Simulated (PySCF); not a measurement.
**Steps of a relaxation of [La(CN)2]+**

[La(CN)2]+ (singlet). PySCF 2.14.0, RKS PBE0, La lcecp-1-SVP with ECP46, C def2-SVP, N def2-SVP; non-relativistic Hamiltonian with scalar-relativistic core potentials where named; density fitting; no spin-orbit coupling. Origin of the start: template. Columns: position (Å) and force (eV/Å). Energies are counted from the last step; some of the 13 steps are shown. Forces carry noise of the integration grid, about 0.01 to 0.03 eV/Å.

Run from Python with OMP_NUM_THREADS=2. Where DIIS fails, smearing, a level shift and second-order steps follow.
It took 34 s on 2 threads of Arm Neoverse V1, on a shared host, from the converged density of the start.

```xyz
5
step 0  E = 0.370 eV
La    0.0000    0.0000   -0.3534     0.00    0.00    0.86
C     2.3239    0.0000    0.6866    -1.27    0.00   -0.28
N     3.3918    0.0000    1.1645    -0.19    0.00   -0.14
C    -2.3239    0.0000    0.6866     1.27    0.00   -0.28
N    -3.3918    0.0000    1.1645     0.19    0.00   -0.14
```

```xyz
5
step 4  E = 0.003 eV
La    0.0000    0.0000   -0.5415     0.00    0.00    0.05
C     2.0123    0.0000    0.7356    -0.07    0.00   -0.05
N     3.0802    0.0000    1.2095     0.01    0.00    0.02
C    -2.0123    0.0000    0.7356     0.07    0.00   -0.05
N    -3.0802    0.0000    1.2095    -0.01    0.00    0.02
```

```xyz
5
step 8  E = 0.001 eV
La    0.0000    0.0000   -0.5966     0.00    0.00   -0.02
C     1.9757    0.0000    0.7208     0.17    0.00    0.06
N     3.0180    0.0000    1.2519    -0.14    0.00   -0.05
C    -1.9757    0.0000    0.7208    -0.17    0.00    0.06
N    -3.0180    0.0000    1.2519     0.14    0.00   -0.05
```

Where does the relaxation end?

It converges at step 12 in C2v:
```xyz
5
step 12  E = 0
La    0.0000    0.0000   -0.6222
C     1.9770    0.0000    0.6990
N     2.9871    0.0000    1.2865
C    -1.9770    0.0000    0.6990
N    -2.9871    0.0000    1.2865
```

How did the contacts change?


```
    contact  start (Å)  end (Å)
La1–C2 (CN)      2.546    2.378
La1–C4 (CN)      2.546    2.378
```
